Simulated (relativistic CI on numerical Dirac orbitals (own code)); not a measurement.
Calculated at this level of theory: Dirac-Coulomb-Breit CI, separate exchange-only KLI orbitals for each configuration, model QED, unscaled Slater integrals (own radial code, finite nucleus).

The strongest absorption lines from the ground level of an ion, among the configurations computed and to levels below about 429 eV (vacuum wavelength in Å, gf): 28.960 (0.074), 29.291 (1.9), 29.313 (0.12), 29.382 (0.11), 29.547 (0.093), 29.576 (0.72), 29.641 (0.27), 29.894 (0.06).

**Question.** Which ion is it?
A. Es50+
B. Mt60+
C. Rf55+
D. Rf53+

**Answer.** C. Rf55+ has 49 electrons and the ground level 4s2.4p6.4d10.4f3 4I°_9/2; the strongest line goes to 4s2.4p6.4d9.4f4 4I_9/2. The pattern of lines fixes the number of electrons, and along that sequence the line energies rise steadily with the charge (about as its square where n changes within one kind of shell, about linearly where n is kept but much faster in heavy ions where fine structure, which grows about as Z⁴, sets the gap, and irregularly where shells cross), which fixes Z. Configurations outside the model, such as inner-shell arrays, can give stronger lines. At this charge energies of transitions that change n are usually good to better than 1 %, and those within a shell (Δn = 0) to a few per cent.

LS names give the leading component of a level, which can be under half, so a name can repeat, a term be missing and a line seem to break the LS rules.

The calculation behind this took 2.2 s of wall time on one thread (processor not recorded).
